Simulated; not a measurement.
Exchange energies: the exact (Fock) value of the Kohn-Sham orbitals and density-functional approximations, in hartree. Species: S+ [Ne] 3s2 3p3; P3+ [Ne] 3s2; Br2+ [Ar] 3d10 4s2 4p3; Ra+ [Rn] 7s1. Method: non-relativistic Kohn-Sham, PBE, spin-polarised, spherical densities, point nucleus; computed with a radial shooting solver on a logarithmic mesh with Libxc functionals. Every spin shell is full or empty, so the densities are truly spherical. Functionals are evaluated on that one density, not self-consistently.

functional        S+       P3+      Br2+       Ra+
exact       -24.7588  -21.6239  -88.9945  -401.218
LDA          -22.785   -19.839   -84.038   -386.42
B88          -24.754   -21.636   -89.095   -401.30
RPBE         -24.763   -21.653   -88.905   -400.13
PW91         -24.726   -21.608   -89.052   -401.23
PW86         -24.882   -21.762   -89.082   -399.37
OPTX         -24.770   -21.630   -89.808   -409.05
AM05         -23.034   -20.076   -84.455   -387.13
B86b         -24.778   -21.659   -89.096   -401.02
G96          -24.775   -21.650   -89.326   -402.93
EV93         -25.066   -21.954   -89.070   -398.87
TPSS         -24.811   -21.687   -88.951   -399.25
revTPSS      -24.644   -21.543   -88.321   -397.46
SCAN         -24.827   -21.679   -89.242   -401.24
MS2          -24.785   -21.663   -88.654   -398.38

Run times: 4 timed runs behind this took 0.19 to 0.47 s of wall time each, on one thread (processor not recorded).
